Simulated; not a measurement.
All-electron atom: neutral thorium in [Rn] 6d2 7s2.

Method: Dirac Kohn-Sham, PBE, spin-unpolarised, spherical densities, finite nucleus; open shells are shared between the two j in proportion to 2j + 1; Fermi nuclear charge, rms radius 5.7848 fm; computed with a radial shooting solver on a logarithmic mesh with Libxc functionals.

Energy parts (eV):
part                       energy
total                  -721703.57
kinetic                 872722.35
electron-nucleus      -1852093.08
Hartree                 270165.54
exchange-correlation    -12498.38

Orbitals (lengths in bohr, moments of r in powers of bohr):
| orbital | occ. | eigenvalue (eV) | <1/r> | <r> | small-component weight |
|---|---|---|---|---|---|
| 1s1/2 | 2 | -109664.2 | 117.8 | 0.01411 | 1.21e-01 |
| 2s1/2 | 2 | -20315.14 | 29.65 | 0.05847 | 2.84e-02 |
| 2p1/2 | 2 | -19593.14 | 29.63 | 0.04746 | 2.85e-02 |
| 2p3/2 | 4 | -16160.59 | 22.22 | 0.05741 | 2.43e-02 |
| 3s1/2 | 2 | -5090.620 | 10.82 | 0.1521 | 9.71e-03 |
| 3p1/2 | 2 | -4758.554 | 10.73 | 0.1430 | 9.67e-03 |
| 3p3/2 | 4 | -3972.421 | 8.776 | 0.1610 | 8.44e-03 |
| 3d3/2 | 4 | -3435.540 | 8.678 | 0.1390 | 8.33e-03 |
| 3d5/2 | 6 | -3274.184 | 8.274 | 0.1443 | 8.02e-03 |
| 4s1/2 | 2 | -1279.510 | 4.631 | 0.3316 | 3.49e-03 |
| 4p1/2 | 2 | -1130.162 | 4.524 | 0.3303 | 3.39e-03 |
| 4p3/2 | 4 | -927.5693 | 3.851 | 0.3663 | 2.92e-03 |
| 4d3/2 | 4 | -686.6460 | 3.667 | 0.3643 | 2.71e-03 |
| 4d5/2 | 6 | -649.1633 | 3.526 | 0.3752 | 2.59e-03 |
| 4f5/2 | 6 | -333.1959 | 3.248 | 0.3676 | 2.25e-03 |
| 4f7/2 | 8 | -323.6406 | 3.195 | 0.3731 | 2.20e-03 |
| 5s1/2 | 2 | -281.5409 | 2.034 | 0.6984 | 1.09e-03 |
| 5p1/2 | 2 | -224.5805 | 1.923 | 0.7288 | 9.98e-04 |
| 5p3/2 | 4 | -178.1858 | 1.677 | 0.8077 | 8.41e-04 |
| 5d3/2 | 4 | -94.4984 | 1.453 | 0.9136 | 6.56e-04 |
| 5d5/2 | 6 | -87.6657 | 1.401 | 0.9419 | 6.22e-04 |
| 6s1/2 | 2 | -45.5614 | 0.8633 | 1.539 | 2.67e-04 |
| 6p1/2 | 2 | -29.1431 | 0.7644 | 1.720 | 2.13e-04 |
| 6p3/2 | 4 | -21.3210 | 0.6635 | 1.946 | 1.68e-04 |
| 7s1/2 | 2 | -4.4129 | 0.3093 | 4.072 | 3.74e-05 |
| 6d3/2 | 0.8 | -3.4034 | 0.4238 | 3.056 | 6.86e-05 |
| 6d5/2 | 1.2 | -2.8835 | 0.4006 | 3.231 | 6.13e-05 |

The highest occupied level is 6d5/2 at -2.884 eV. The density falls to 0.001 e/bohr^3 at r = 5.47 bohr. Summed over all electrons, <r^2> = 110.5 bohr^2, which gives a Langevin (diamagnetic) susceptibility term of -87.5 x 10^-6 cm^3/mol.

Time and hardware: the calculation behind this took 0.18 s on one thread (processor not recorded).
